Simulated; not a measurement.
Reactions of ClH$_{4}$NO$_{2}$Zr (`[NH2][Zr]([OH])([OH])[Cl]`).

Gas-phase electronic energies from the program, PBE0-D4/def2-TZVP geometries. CCSD(T)/CBS is the MP2 limit (def2-TZVPP, def2-QZVPP) plus CCSD(T) − MP2 in def2-TZVPP, frozen cores. This one scheme is used for every species. Functionals use def2-TZVPP. Elements past krypton have def2 core potentials. For Br, Zr outer-core shells are correlated without core-valence functions, which leaves a few kJ/mol of doubt a bond. Scalar relativity is left out up to krypton. One conformer a species, not always the lowest.

```csv
reaction,B2PLYP (kcal/mol),ωB97M-V (kcal/mol),r2SCAN-D4 (kcal/mol),CCSD(T)/CBS(def2) (kcal/mol)
`[NH2][Zr]([OH])([OH])[Cl]` + HCl → `[NH2][Zr]([OH])([Cl])[Cl]` + H₂O,-8.6,-8.5,-9.6,-9.5
`[NH2][Zr]([OH])([OH])[Cl]` + `NCNCO` → `[OH][Zr]([OH])([OH])[Cl]` + `NCNCN`,-14.6,-14.3,-13.8,-14.5
`[NH2][Zr]([OH])([OH])[Cl]` + `CCNc1ccccc1` → `[OH][Zr]([OH])([Cl])[c]1ccccc1` + `CCNN`,55.2,54.9,56.8,54.0
`[NH2][Zr]([OH])([OH])[Cl]` + H₂O → `[OH][Zr]([OH])([OH])[Cl]` + NH₃,-16.4,-16.2,-16.2,-15.2
`[NH2][Zr]([OH])([OH])[Cl]` + HBr → `[OH][Zr]([OH])([Cl])[Br]` + NH₃,-25.2,-24.6,-25.7,-25.4
`[NH2][Zr]([OH])([OH])[Cl]` + NH₃ → `[NH2][Zr]([NH2])([OH])[OH]` + HCl,28.8,28.7,29.5,28.4
`[NH2][Zr]([OH])([OH])[Cl]` + CH₄ → `[CH3][Zr]([NH2])([OH])[OH]` + HCl,54.2,52.9,54.5,52.2
```

Largest T1 diagnostic: 0.016, for `[NH2][Zr]([NH2])([OH])[OH]`.

Wall times of runs on species here: PBE0-D4/def2-TZVP vibrational analysis (13 runs), 0.8 s to 3.4 min each. They ran on 2 to 4 threads of various AMD EPYC, Arm Neoverse and Intel Xeon processors (where recorded), plus one NVIDIA H100 GPU for 2 of the runs. Some shared hosts and GPUs; development build.
